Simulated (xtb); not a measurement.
FIn, charge -1, doublet, at a GFN2-xTB geometry (such geometries of metal compounds can be far from the true shape) (a state made from the parent by changing its charge; the spin is typed, not shown lowest); GFN2-xTB run with xtb.

This input is right and runs as meant.

Input for xtb:
```
$ xtb mol.xyz --gfn 2 --chrg -1 --uhf 1 --json

# file mol.xyz
2

In    -0.00000000    -0.00000000    -0.35901414
F      0.00000000     0.00000000     1.95463254
```

It converges to -6.12081 Eh.

Edit:
```diff
-$ xtb mol.xyz --gfn 2 --chrg -1 --uhf 1 --json
+$ xtb mol.xyz --gfn 3 --chrg -1 --uhf 1 --json
```

Question: What does the program do after this edit?

Answer: --gfn 3 names no method. The program accepts it and gives the same energy as the correct input, -6.12081 Eh, so here the slip does no harm.

Edit:
```diff
-$ xtb mol.xyz --gfn 2 --chrg -1 --uhf 1 --json
+$ xtb mol.xyz --gfn 2 --chrg -1 --uhf 1 --iterations 3 --json
```

Question: What happens when this is run?

Answer: --iterations 3 is too few SCF cycles. The run doesn't converge: `-1- scf: Self consistent charge iterator did not converge`.

Edit:
```diff
-$ xtb mol.xyz --gfn 2 --chrg -1 --uhf 1 --json
+$ xtb mol.xyz --gfn 2 --chrg -1 --uhf 1 --alpb actone --json
```

Question: What happens when this is run?

Answer: The solvent name is misspelt. The program stops before any SCF cycle: `-1- solv_model_loadInternalParam: solvent: 'actone' is not parametrized`.

Edit:
```diff
-In    -0.00000000    -0.00000000    -0.35901414
+In   -0.00000000   -0.00000000
```

Question: Predict the outcome of the edited job.

Answer: The z coordinate of atom 1 was lost. The program stops before any SCF cycle: `-1- Error: Could not parse coordinates from xyz file`.
